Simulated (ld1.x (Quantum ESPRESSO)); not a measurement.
Cutoff test, magnesium, TM

magnesium (Mg), norm-conserving Troullier–Martins (Kleinman–Bylander form), made with ld1.x (Quantum ESPRESSO) 7.5 (PBE, non-relativistic). Core [He], reference 2s2 2p6 3s2 3p0. Waves: 2s (bound): rc 0.75 bohr; 2p (bound): rc 1.20 bohr; 3d channel at -0.05 Ry: rc 1.05 bohr. Local part: the d channel. Core correction: a·sin(br)/r model core inside 0.35 bohr.

Occupied shells without a wave of their own: 3s. They enter only through the test configuration that unscreens the potential, and ld1.x also counts them in the model core charge.

The pseudo-atom Hamiltonian at the reference potential is diagonalised in spherical Bessel functions j_l(qr) that vanish at 20 bohr, with q² up to the cutoff. All-electron valence levels (Ry): 2s -5.8470, 3s -0.3454, 2p -3.4291, 3p -0.0983.

How do the lowest levels (Ry) of each channel move with the cutoff, and are there ghosts?

```tsv
cutoff (Ry)	s #1	s #2	s #3	p #1	p #2	d #1	d #2	f #1	f #2	Σ f·Δε (mRy)
8	-4.4843	-0.2551	0.0129	-0.4810	0.0046	0.0529	0.1350	0.1080	0.2296	20599.0
25	-5.6947	-0.3393	0.0022	-1.4731	-0.0419	0.0529	0.1347	0.1080	0.2296	12056.5
50	-5.7359	-0.3434	0.0017	-2.7783	-0.0806	0.0529	0.1347	0.1080	0.2296	4134.8
100	-5.8288	-0.3466	0.0013	-3.4211	-0.0964	0.0529	0.1347	0.1080	0.2296	85.9
180	-5.8430	-0.3473	0.0012	-3.4286	-0.0967	0.0529	0.1347	0.1080	0.2296	10.9
400	-5.8469	-0.3475	0.0012	-3.4291	-0.0967	0.0529	0.1347	0.1080	0.2296	0.0
```

Result: no extra level below or beside the all-electron valence levels (s, p, d, f tested); 10 mRy is reached at 200 Ry and 1 mRy at 300 Ry.

ld1.x takes every shell without a wave as core, so the model core holds the 3s electrons as well and exchange and correlation see them twice. This cancels in the reference configuration, but the file is broken for other ones, and its errors say nothing about a proper core correction. Its largest configuration-test error is -1031 meV.

Time and hardware: the calculation behind this took 0.73 s of wall time on one thread (processor not recorded).
